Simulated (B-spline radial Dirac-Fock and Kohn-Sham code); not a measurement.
**Auger decay of the N5 hole in Fm³⁺**

System: Fm³⁺, configuration [Rn] 5f11, inside a Watson sphere of charge -3 and radius 2.4 Å (a model of the Madelung potential; inside it an electron's potential energy is raised by 18.0 eV).

Method: a relativistic independent-particle model: LDA orbitals of the hole state, radiative multipoles to third order, Auger rates from the Coulomb interaction with a continuum orbital, Dirac-Fock energies. Computed with an atomic code on a B-spline grid. Kinetic energies are configuration averages from the vacuum level; the two-hole energies are estimated from single-hole states.

| transition | kinetic energy (eV) | width (meV) | share (%) |
| --- | --- | --- | --- |
| N5-N7O2 | – | 1020 | 14.8 |
| N5-N6O3 | – | 111 | 1.6 |
| N5-N7O3 | – | 853 | 12.4 |
| N5-N6O4 | – | 57.2 | 0.8 |
| N5-O1O3 | 230.7 | 22.8 | 0.3 |
| N5-N6O5 | – | 762 | 11.1 |
| N5-N7O4 | – | 860 | 12.5 |
| N5-N7O5 | – | 1490 | 21.6 |
| N5-O2O3 | 312.5 | 25.3 | 0.4 |
| N5-N7P1 | – | 179 | 2.6 |
| N5-N7P2 | – | 159 | 2.3 |
| N5-O1O5 | 368.3 | 96.0 | 1.4 |
| N5-N7P3 | – | 123 | 1.8 |
| N5-N7O6 | – | 68.3 | 1.0 |
| N5-N7O7 | – | 114 | 1.6 |
| N5-O2O5 | 451.6 | 91.7 | 1.3 |
| N5-O1O7 | 508.3 | 30.5 | 0.4 |
| N5-O3O5 | 549.3 | 118 | 1.7 |
| N5-O4O5 | 672.3 | 121 | 1.8 |
| N5-O5O5 | 687.1 | 133 | 1.9 |
| N5-O5O6 | 824.7 | 82.7 | 1.2 |
| N5-O5O7 | 827.5 | 99.0 | 1.4 |

A dash stands for an energy that rests on an unreliable hole state.

Coster-Kronig rates are the weakest part of this model and often come out 1.5 to 2.5 times too large. The listed channels hold 96 % of the non-radiative rate. Summed by principal shells, of 6.88 eV in all: NNO 77.8 %, NOO 13.9 %, NNP 7.3 %, NOP 1.0 %.
